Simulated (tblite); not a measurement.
All values are computed: GFN2-xTB (tblite) harmonic vibrations without scaling, gas phase. Errors from tens to a few hundred cm⁻¹ against measured bands are possible. One conformer each. Open shells enter through the occupations alone, without spin polarisation, and single modes of such species can be off by tens of per cent. Thermal functions are those of the rigid rotor and harmonic oscillator, without mixing of conformers.

Question: Order these by their heat capacity Cp at 500 K, highest first (cal/(mol K)).
A. `C[C@@H](N)[C@@H]1[CH]CC1` [radical]
B. `CC[C@@H]([S])OC` [radical]
C. `C=N[C@H](C)C[CH]C` [radical]
D. `[N-]=[C]C1=C(F)C=CS1` [radical]
E. `[CH]1CCCCNC1` [radical]
F. `CC[CH][S@@](C)=O` [radical]

Answer: C (52.6), A (51.9), E (49.7), F (44.6), B (42.3), D (37.6).

| SMILES | atoms | mass (u) | symmetry number | modes under 300 cm⁻¹ | ZPE (kcal/mol) | S translation (cal/(mol K)) | S rotation | S vibration | S spin | S | Cp |
| --- | --- | --- | --- | --- | --- | --- | --- | --- | --- | --- | --- |
| C=N[C@H](C)C[CH]C | 19 | 98.10 | 1 | 6 | 102.4 | 42.3 | 29.5 | 47.0 | 1.4 | 120.1 | 52.6 |
| C[C@@H](N)[C@@H]1[CH]CC1 | 19 | 98.10 | 1 | 7 | 104.5 | 42.3 | 28.9 | 38.3 | 1.4 | 110.8 | 51.9 |
| [CH]1CCCCNC1 | 19 | 98.10 | 1 | 3 | 106.4 | 42.3 | 28.8 | 31.7 | 1.4 | 104.1 | 49.7 |
| CC[CH][S@@](C)=O | 15 | 105.04 | 1 | 6 | 75.5 | 42.5 | 29.0 | 39.6 | 1.4 | 112.4 | 44.6 |
| CC[C@@H]([S])OC | 15 | 105.04 | 1 | 6 | 77.7 | 42.5 | 29.3 | 33.8 | 1.4 | 107.0 | 42.3 |
| [N-]=[C]c1sccc1F | 10 | 126.99 | 1 | 4 | 33.1 | 43.0 | 30.2 | 30.4 | 1.4 | 105.0 | 37.6 |

Entropies and Cp are for 500 K and 1 bar.

Run times: 6 timed runs behind this (GFN2-xTB harmonic vibrations; inputs of 10 to 19 atoms) took 0.21 to 0.56 s of wall time each (median 0.43 s), on one thread of various AMD EPYC and Arm Neoverse processors. The hosts were shared with other jobs.
